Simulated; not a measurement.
The gradient vanishes at this geometry of [GaH2]+.

```xyz
3

Ga     0.0000     0.0000     0.0000
H      0.2641    -1.4888     0.1038
H     -0.2641     1.4888    -0.1038
```
Charge +1, spin multiplicity 1.

**Question.** Minimum or saddle, according to frozen-core MP2/def2-TZVP, restricted?

**Answer.** Minimum. Vibrational wavenumbers (cm⁻¹): 689, 689, 2177, 2248. No other multiplicity that converged ends lower.
